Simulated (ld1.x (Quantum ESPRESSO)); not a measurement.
**LDA (PZ) ultrasoft dataset for Pa, scalar-relativistic all-electron reference.**

protactinium, ultrasoft, made with ld1.x (Quantum ESPRESSO) 7.5 (LDA (PZ), scalar-relativistic). Core [Xe] 4f14, reference 5d10 5f2 6s2 6p6 6d1 7s1.75 7p0.25. Waves: 6s (bound): rcut 1.90, rcutus 2.20 bohr; 7s (bound): rcut 1.90, rcutus 2.20 bohr; 6p (bound): rcut 2.60, rcutus 2.85 bohr; 7p (bound): rcut 2.60, rcutus 2.85 bohr; 5d (bound): rcut 1.20, rcutus 1.45 bohr; 6d (bound): rcut 1.20, rcutus 1.45 bohr; 5f (bound): rcut 1.40, rcutus 1.88 bohr; 5f channel at 0.55 Ry: rcut 1.40, rcutus 1.88 bohr. Local part: all-electron potential smoothed inside 1.45 bohr (lloc = -2). Core correction: a·sin(br)/r model core, default radius (core density twice the valence density). Augmentation charge: PSQ, radius 1.35 bohr.

Poles of the logarithmic derivatives, all-electron (AE) and pseudo (PS). s: poles at -3.3, 2.3 (AE) and -3.3, 1.9, 2.6 (PS) Ry. p: poles at -1.4, 4.0 (AE) and -1.4, 2.9 (PS) Ry. d: poles at -6.9, 0.8 (AE) and -6.9, 0.8 (PS) Ry. f: poles at -0.1, 3.8 (AE) and -0.1, 3.8 (PS) Ry. Test radius 3.10 bohr.

- Largest excitation error: +121 meV (all-electron minus pseudo) for 5d10 5f1 6s2 6p6 6d1 7s2 7p0, out of 7 test configurations
- Lowest eigenvalue of the overlap operator: -0.04 (p channel); it is negative, so in a basis up to 400 Ry S is not positive definite and the file is unfit for use
- Density cutoff estimated by the generator: 303 Ry

The ghost test of this file was not conclusive. Its overlap operator is not positive definite in a basis up to 400 Ry (lowest eigenvalue p -0.04), so the file is unfit for use: the generalised eigenproblem breaks down once the basis is large enough, and its test numbers describe a broken file.

Cost: the calculation behind this took 6.2 s of wall time on one thread (processor not recorded).
